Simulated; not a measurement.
`BC(Cl)BN` + `PS` → `NBPS` + `BCCl`  (ligand exchange at a B–C bond)

Program: an electronic-structure code. Geometries: PBE0-D4/def2-TZVP. ΔE: electronic, gas phase. CCSD(T)/CBS adds triple-zeta CCSD(T) − MP2 to the extrapolated MP2 energy (def2 sets, frozen cores). This one scheme is used for every species. DFT in def2-TZVPP. B3LYP here is the variant with VWN-RPA as its local correlation; programs differ in this. HSE06 is defined as in plane-wave codes. Each species was taken in one conformer, which may not be the lowest.

| level | ΔE (kJ/mol) | difference from CCSD(T)/CBS |
| --- | --- | --- |
| LDA (SPW92) | 12.0 | 3.8 |
| PBE-D4 | 6.3 | -1.9 |
| revPBE-D4 | 5.5 | -2.7 |
| BLYP-D4 | 8.9 | 0.7 |
| r2SCAN-D4 | 8.7 | 0.5 |
| B97M-V | 7.4 | -0.8 |
| PBE0-D4 | 5.8 | -2.4 |
| B3LYP-D4 | 8.6 | 0.4 |
| r2SCANh-D4 | 8.4 | 0.2 |
| r2SCAN0-D4 | 8.1 | -0.1 |
| HSE06-D4 | 5.8 | -2.4 |
| ωB97M-V | 11.3 | 3.1 |
| B2PLYP | 8.8 | 0.6 |
| PBE-QIDH | 7.1 | -1.1 |
| PBE | 6.0 | -2.2 |
| revPBE | 3.8 | -4.4 |
| r2SCAN | 8.5 | 0.3 |
| PBE0 | 5.6 | -2.6 |
| B3LYP | 8.3 | 0.1 |
| r2SCANh | 8.2 | 0.0 |
| r2SCAN0 | 7.9 | -0.3 |
| HSE06 | 5.7 | -2.5 |
| BHLYP | 9.0 | 0.8 |
| CAM-B3LYP | 10.0 | 1.8 |
| LC-ωPBE | 5.9 | -2.3 |
| RPA@PBE/def2-TZVPP | 11.5 | 3.3 |
| HF/def2-SVP | 10.7 | 2.5 |
| MP2/def2-SVP | 13.9 | 5.7 |
| CCSD(T)/def2-SVP | 14.7 | 6.5 |
| HF/def2-TZVPP | 7.6 | -0.6 |
| MP2/def2-TZVPP | 9.7 | 1.5 |
| SCS-MP2/def2-TZVPP | 9.5 | 1.3 |
| CCSD/def2-TZVPP | 10.0 | 1.8 |
| CCSD(T)/def2-TZVPP | 9.9 | 1.7 |
| HF/def2-QZVPP | 8.1 | -0.1 |
| MP2/def2-QZVPP | 8.9 | 0.7 |
| SCS-MP2/def2-QZVPP | 8.6 | 0.4 |
| HF/CBS(def2) | 8.2 | 0.0 |
| MP2/CBS(def2) | 8.0 | -0.2 |
| CCSD/CBS(def2) | 8.3 | 0.1 |
| CCSD(T)/CBS | 8.2 | 0 |

Largest T1 diagnostic among the species: 0.014.

Leaving LDA and LC-ωPBE aside and taking each functional with its dispersion term where it has one, the values spread over 5.8 kJ/mol, from revPBE-D4 to ωB97M-V. LDA lies +6.0 kJ/mol from PBE without D4. At CCSD(T), def2-SVP lies +6.5 kJ/mol from the extrapolated value and def2-TZVPP +1.7 kJ/mol.

CCSD(T)/CBS has its own doubt, a few kJ/mol and more with outer-core shells, so smaller differences from it don't rank the levels.

Wall times of runs on species here (5 to 11 atoms): revPBE-D4/def2-TZVPP single point (4 runs), 0.8 to 2.6 s each; LC-wPBE/def2-TZVPP single point (4 runs), 1.1 to 3.3 s each; B3LYP-D4/def2-TZVPP single point (4 runs), 1.5 to 6 s each; B97M-V/def2-TZVPP single point (4 runs), 3.2 to 13 s each; PBE0-D4/def2-TZVP relaxation (4 runs), 6 to 34 s each; PBE0-D4/def2-TZVP vibrational analysis (4 runs), 20 s to 2.4 min each. They ran on 2 to 4 threads of Arm Neoverse V1 or Intel Xeon 6975P-C. The hosts were shared, and the program was a development build.
